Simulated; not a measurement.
Born–Oppenheimer molecular dynamics of H6O3Sn (10 atoms, charge 0, multiplicity 1). It starts at the highest image of a converged band. Of that band: The profile has 2 maxima (images 3, 6) with wells between them (image 5): this band takes more than one step, which may be the mechanism or a detour left from its start path. A structure lower than the last end lies on the path between it and the top, so the climb from that side starts below the end, which may itself be a saddle point or a shallow side well. A vibrational analysis at the climbing image gives one clearly imaginary mode, 400i cm⁻¹: a first-order saddle point.

Method: RKS PBE-D4/def2-SVP.

* ensemble: NVE (velocity Verlet)
* time step: 0.5 fs
* steps asked: 200
* starting velocities drawn for: 100 K
* seed: 3761

Frames 5 fs apart, positions in Å, forces in eV/Å.

Velocities at 0.0 fs (Å/ps):

```
Sn -0.17 -0.37 -0.02
O -0.82 1.45 1.45
H 8.57 7.66 -17.79
H -5.55 -1.01 7.35
H 14.70 5.50 12.47
H -0.88 3.30 7.47
O 2.43 -0.38 -1.76
O -0.06 -0.51 -0.01
H -11.99 -1.71 -5.09
H -9.41 21.41 3.13
```

```xyz
10
Properties=species:S:1:pos:R:3:forces:R:3 time_fs=0.0 energy_less_start_eV=0.000 T=100
Sn -0.724 -0.724 -0.579 0.00 0.00 0.00
O 1.519 -0.515 -0.358 0.00 0.00 0.00
H -0.413 -1.763 -1.950 0.00 0.00 0.00
H -1.404 -1.715 0.672 0.00 0.00 0.00
H -1.619 0.646 -1.144 0.00 0.00 0.00
H 1.150 0.179 0.481 0.00 0.00 0.00
O 0.101 0.696 1.059 0.00 0.00 0.00
O 0.021 2.070 0.590 0.00 0.00 0.00
H 1.986 -1.301 -0.014 0.00 0.00 0.00
H -0.616 2.427 1.242 0.00 0.00 0.00
10
Properties=species:S:1:pos:R:3:forces:R:3 time_fs=5.0 energy_less_start_eV=0.045 T=57
Sn -0.725 -0.726 -0.579 0.30 -0.31 -0.13
O 1.514 -0.507 -0.351 0.03 -0.34 0.01
H -0.378 -1.716 -2.020 -0.16 0.13 0.35
H -1.424 -1.714 0.694 0.12 0.10 -0.26
H -1.556 0.683 -1.088 -0.18 0.13 -0.12
H 1.141 0.198 0.513 -0.09 0.06 -0.09
O 0.112 0.695 1.051 -0.25 0.37 0.45
O 0.018 2.069 0.592 0.36 0.03 -0.46
H 1.941 -1.329 -0.031 0.00 0.17 -0.05
H -0.611 2.484 1.214 -0.12 -0.33 0.30
10
Properties=species:S:1:pos:R:3:forces:R:3 time_fs=10.0 energy_less_start_eV=0.045 T=57
Sn -0.725 -0.728 -0.579 0.32 0.46 -0.29
O 1.509 -0.502 -0.345 -0.24 -0.13 -0.30
H -0.378 -1.647 -2.020 -0.13 -0.14 0.02
H -1.421 -1.696 0.667 -0.02 -0.12 0.01
H -1.528 0.741 -1.057 -0.06 -0.19 -0.04
H 1.111 0.229 0.527 -0.08 0.06 0.03
O 0.120 0.699 1.050 -0.19 0.36 0.55
O 0.019 2.070 0.589 -0.20 0.33 0.14
H 1.908 -1.337 -0.050 0.23 -0.16 0.12
H -0.620 2.466 1.237 0.36 -0.47 -0.24
10
Properties=species:S:1:pos:R:3:forces:R:3 time_fs=15.0 energy_less_start_eV=0.048 T=54
Sn -0.725 -0.730 -0.580 0.43 0.65 -0.30
O 1.501 -0.502 -0.343 -0.14 -0.67 -0.24
H -0.407 -1.611 -2.016 -0.07 -0.34 -0.30
H -1.422 -1.703 0.640 -0.09 -0.19 0.18
H -1.517 0.758 -1.036 -0.02 -0.25 0.00
H 1.064 0.272 0.549 0.04 0.01 0.15
O 0.126 0.709 1.057 0.00 0.12 0.48
O 0.021 2.073 0.585 0.35 -0.16 -0.33
H 1.911 -1.348 -0.055 -0.04 0.33 -0.07
H -0.599 2.380 1.256 -0.47 0.50 0.42
10
Properties=species:S:1:pos:R:3:forces:R:3 time_fs=20.0 energy_less_start_eV=0.031 T=71
Sn -0.723 -0.730 -0.582 0.70 -0.45 -0.42
O 1.490 -0.509 -0.345 -0.58 -0.03 -0.38
H -0.457 -1.644 -2.063 -0.14 -0.03 0.17
H -1.438 -1.748 0.644 0.11 0.11 -0.11
H -1.514 0.726 -1.018 -0.15 0.12 -0.07
H 1.029 0.318 0.600 0.24 -0.06 -0.02
O 0.131 0.720 1.071 -0.11 0.03 0.61
O 0.023 2.076 0.581 -0.82 0.40 1.01
H 1.926 -1.327 -0.063 0.17 -0.32 0.04
H -0.613 2.365 1.296 0.58 0.23 -0.84
10
Properties=species:S:1:pos:R:3:forces:R:3 time_fs=25.0 energy_less_start_eV=-0.025 T=125
Sn -0.720 -0.732 -0.584 0.67 -0.69 -0.51
O 1.471 -0.519 -0.351 -0.23 -0.42 -0.04
H -0.536 -1.689 -2.077 -0.07 0.14 0.33
H -1.432 -1.771 0.630 0.13 0.17 -0.07
H -1.543 0.713 -1.014 -0.06 0.11 -0.03
H 1.042 0.350 0.646 -0.06 -0.05 -0.14
O 0.134 0.733 1.095 -0.15 0.29 0.61
O 0.019 2.083 0.585 0.66 -0.22 -0.67
H 1.956 -1.330 -0.076 -0.25 0.21 -0.20
H -0.580 2.436 1.244 -0.64 0.47 0.72
10
Properties=species:S:1:pos:R:3:forces:R:3 time_fs=30.0 energy_less_start_eV=-0.050 T=149
Sn -0.716 -0.734 -0.588 0.40 -0.02 -0.39
O 1.448 -0.533 -0.359 -0.51 0.26 -0.15
H -0.631 -1.708 -2.025 0.08 -0.07 -0.15
H -1.400 -1.759 0.606 -0.04 -0.05 0.29
H -1.582 0.720 -1.015 0.19 -0.16 0.08
H 1.040 0.371 0.664 -0.34 0.03 0.00
O 0.135 0.749 1.127 -0.03 0.41 0.44
O 0.017 2.090 0.586 -0.37 0.73 0.36
H 1.952 -1.327 -0.122 0.00 -0.31 -0.04
H -0.588 2.552 1.241 0.62 -0.80 -0.45
10
Properties=species:S:1:pos:R:3:forces:R:3 time_fs=35.0 energy_less_start_eV=-0.114 T=210
Sn -0.712 -0.737 -0.592 0.18 -0.43 -0.17
O 1.419 -0.545 -0.369 -0.31 -0.02 -0.14
H -0.711 -1.741 -2.000 0.11 -0.13 -0.27
H -1.373 -1.751 0.640 0.01 0.05 0.19
H -1.582 0.698 -0.999 0.15 0.03 0.04
H 0.979 0.396 0.679 0.26 -0.03 0.05
O 0.136 0.772 1.166 -0.36 0.60 0.41
O 0.016 2.104 0.587 0.78 -0.32 -0.86
H 1.927 -1.362 -0.187 -0.26 0.07 -0.11
H -0.539 2.556 1.227 -0.56 0.18 0.85
10
Properties=species:S:1:pos:R:3:forces:R:3 time_fs=40.0 energy_less_start_eV=-0.173 T=268
Sn -0.706 -0.741 -0.597 -0.09 -1.21 -0.16
O 1.384 -0.556 -0.381 -0.25 0.15 -0.16
H -0.765 -1.796 -2.025 0.10 0.19 0.20
H -1.342 -1.729 0.714 0.12 0.22 -0.17
H -1.548 0.686 -0.975 0.00 0.31 -0.07
H 0.957 0.414 0.712 0.06 -0.01 0.29
O 0.132 0.802 1.211 0.22 0.09 -0.08
O 0.020 2.117 0.583 -0.51 0.40 0.86
H 1.856 -1.403 -0.275 -0.09 -0.02 -0.04
H -0.531 2.538 1.299 0.44 -0.11 -0.67
10
Properties=species:S:1:pos:R:3:forces:R:3 time_fs=45.0 energy_less_start_eV=-0.218 T=311
Sn -0.701 -0.747 -0.602 -0.53 -0.63 -0.31
O 1.345 -0.565 -0.396 0.08 0.14 -0.05
H -0.795 -1.813 -2.014 0.06 0.16 0.18
H -1.288 -1.661 0.756 -0.02 0.03 -0.06
H -1.508 0.733 -0.963 0.13 -0.04 -0.03
H 0.955 0.432 0.804 0.02 0.08 0.06
O 0.131 0.835 1.255 0.23 -0.07 -0.05
O 0.021 2.134 0.586 0.19 -0.27 0.17
H 1.764 -1.445 -0.371 0.08 -0.02 -0.02
H -0.485 2.539 1.306 -0.24 0.60 0.11
10
Properties=species:S:1:pos:R:3:forces:R:3 time_fs=50.0 energy_less_start_eV=-0.214 T=307
Sn -0.697 -0.754 -0.607 -0.89 0.21 -0.11
O 1.309 -0.573 -0.411 0.70 -0.22 0.02
H -0.811 -1.801 -1.969 -0.02 -0.21 -0.27
H -1.240 -1.585 0.787 -0.21 -0.18 0.16
H -1.440 0.774 -0.960 0.12 -0.24 -0.02
H 0.967 0.466 0.907 0.10 0.14 -0.24
O 0.132 0.867 1.299 -0.14 0.23 0.25
O 0.024 2.148 0.593 0.06 0.02 0.41
H 1.683 -1.478 -0.475 0.12 0.32 0.02
H -0.460 2.641 1.295 0.16 -0.06 -0.22
10
Properties=species:S:1:pos:R:3:forces:R:3 time_fs=55.0 energy_less_start_eV=-0.181 T=275
Sn -0.695 -0.761 -0.613 -1.19 -0.27 0.16
O 1.282 -0.582 -0.425 0.91 0.28 0.13
H -0.830 -1.828 -1.974 -0.04 -0.12 -0.09
H -1.236 -1.545 0.842 -0.13 -0.05 -0.18
H -1.348 0.771 -0.964 -0.13 0.11 -0.11
H 0.987 0.533 0.963 -0.22 0.09 -0.08
O 0.132 0.902 1.346 0.11 0.37 0.13
O 0.028 2.161 0.606 0.12 0.21 -0.01
H 1.644 -1.468 -0.575 0.42 -0.16 -0.01
H -0.414 2.753 1.258 0.17 -0.44 0.06
```

Of the whole run (100 fs, mean temperature of the second half 256 K): The conserved energy stayed within 0.059 meV per atom of its start (net change 0.013 meV per atom), so the integration is sound. The system heated up, since it started high on the potential surface and ran downhill. A run of 0.1 ps of so small a system gives no equilibrium averages. The orbitals stay closed-shell, which can raise the energy where a bond breaks towards radicals; this wasn't checked here.

Run time: 5.5 min on 2 threads of Arm Neoverse V1, with other jobs on the host, peak memory 0.13 GiB.
